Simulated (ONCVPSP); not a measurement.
**Pseudopotential generation for plutonium: ONCV, PBE, scalar-relativistic.**

- Element: plutonium (Pu)
- Generator: ONCVPSP 4.0.1
- Type: optimised norm-conserving Vanderbilt (ONCV)
- Functional: PBE
- Relativity: scalar-relativistic
- Frozen core: [Xe] 4f14 5d10
- Valence charge: 16
- Reference configuration: 5f6 6s2 6p6 7s1.5 (charge +0.5)
- Partial waves: 6s+7s: rc 2.25 bohr, ncon 5, nbas 9, qcut 6.7 1/bohr, 2 projectors; 6p: rc 2.75 bohr, ncon 4, nbas 7, qcut 5 1/bohr, 2 projectors, debl 4 Ha; d scattering state at 0.3 Ha: rc 2.35 bohr, ncon 4, nbas 7, qcut 3.5 1/bohr, 2 projectors, debl 2.4 Ha; 5f: rc 1.60 bohr, ncon 3, nbas 8, qcut 11 1/bohr, 1 projector
- Local potential: polynomial inside 1.10 bohr (lpopt 4, dvloc0 3 Ha)
- Core correction: Teter function, fcfact 5.25, rcfact 1.75

All-electron outer shells of the reference configuration (PBE, scalar-relativistic, ld1.x):

| shell | level (eV) | outermost node (bohr) | outermost maximum (bohr) |
| --- | --- | --- | --- |
| 6s | -51.98 | 0.75 | 1.29 |
| 6p | -25.35 | 0.85 | 1.56 |
| 7s | -6.30 | 1.69 | 3.38 |
| 5f | -4.90 | 0.42 | 0.99 |
| 6d | -3.93 | 1.03 | 2.42 |
| 7p | -2.92 | 2.17 | 4.80 |

(1) Does this generation succeed?

Results:

(1) No. ONCVPSP 4.0.1 stopped with "ERROR pspot: first pseudo wave function has node, program will stop": the optimised pseudo-wave of the first projector has a node, so the radial equation cannot be inverted for a potential. It happened in the s channel.

Timing: the ONCVPSP run behind this lasted 0.35 s of wall time on one thread (processor not recorded).
